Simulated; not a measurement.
`[OH][Ga]([F])[F]` + CH₃OH → `C[O][Ga]([F])[F]` + H₂O at 500 K and 1 bar (ligand exchange at a Ga–O bond).

Program: an electronic-structure code. Geometries: PBE0-D4/def2-TZVP. ΔE: electronic, gas phase. CCSD(T)/CBS is the MP2 limit (def2-TZVPP, def2-QZVPP) plus CCSD(T) − MP2 in def2-TZVPP, frozen cores. This one scheme is used for every species. For Ga outer-core shells are correlated without core-valence functions, which leaves a few kJ/mol of doubt a bond. Scalar relativity is left out up to krypton. Each species was taken in one conformer, which may not be the lowest.

```json
{"species": "`[OH][Ga]([F])[F]`", "CCSD(T)/CBS energy (Eh)": "-2199.41346", "H − E (kJ/mol)": "80.0", "S (J/(mol·K))": "355.7"}
{"species": "CH₃OH", "CCSD(T)/CBS energy (Eh)": "-115.61712", "H − E (kJ/mol)": "157.0", "S (J/(mol·K))": "265.4"}
{"species": "`C[O][Ga]([F])[F]`", "CCSD(T)/CBS energy (Eh)": "-2238.65049", "H − E (kJ/mol)": "163.6", "S (J/(mol·K))": "414.7"}
{"species": "H₂O", "CCSD(T)/CBS energy (Eh)": "-76.37941", "H − E (kJ/mol)": "73.2", "S (J/(mol·K))": "206.3"}
```

H − E and S are ideal-gas, rigid-rotor, harmonic terms from PBE0-D4/def2-TZVP, for one conformer and one mirror image of each species. 1 Eh = 2625.50 kJ/mol, R = 8.31446 J/(mol·K).

Q: By hand: ΔE, ΔH, ΔS and ΔG.

A: ΔE = (-2238.65049) + (-76.37941) − (-2199.41346) − (-115.61712) = 0.00068 Eh = 1.8 kJ/mol. Δ(H − E) = 163.6 + 73.2 − 80.0 − 157.0 = -0.2, so ΔH = 1.6 kJ/mol. ΔS = 414.7 + 206.3 − 355.7 − 265.4 = -0.1 J/(mol·K). ΔG = 1.6 − 500 × (-0.1)/1000 = 1.7 kJ/mol.

Q: By hand: the equilibrium constant, and the temperature at which ΔG would vanish if ΔH and ΔS stayed fixed.

A: log₁₀ K = −ΔG/(RT ln 10) = -0.2. ΔH and −TΔS have one sign here, so there is no such temperature. One of them is within its doubt of zero, so this could turn.

The number of gas molecules stays the same, so ΔS is small and ΔH decides. The sign of ΔG lies within the doubt. A doubt of 5 kJ/mol in ΔE shifts log₁₀ K by 0.5 here. Other conformers and mirror images would add mixing entropy, several J/(mol·K) or more a flexible species. Modes under 60 cm⁻¹, often nearly free rotors, make the harmonic entropy too high. These are equilibria of isolated gas molecules and say nothing of rates. Largest T1 diagnostic: 0.015 (customary marks: 0.02 for closed shells, 0.045 for open ones).

Wall-clock times of runs on species here (3 to 8 atoms): PBE0-D4/def2-TZVPP single point (4 runs), 0.2 to 7 s each on 2 to 4 threads; PBE0-D4/def2-TZVP relaxation (4 runs), 0.8 s to 2 min each on 2 to 4 threads; CCSD(T)/def2-TZVPP single point (4 runs), 0.3 s to 3.3 min each on 2 to 4 threads; MP2/def2-QZVPP single point (2 runs), 6.5 to 46 s each on 4 threads; PBE0-D4/def2-TZVP vibrational analysis (4 runs), 0.8 s to 5.2 min each on 2 to 4 threads; CCSD(T)/def2-QZVPP single point (2 runs), 1.4 to 87 s each on 2 threads. The processor was Arm Neoverse V1 (where recorded). Some hosts were shared, so the times are rough. The program was a development build.
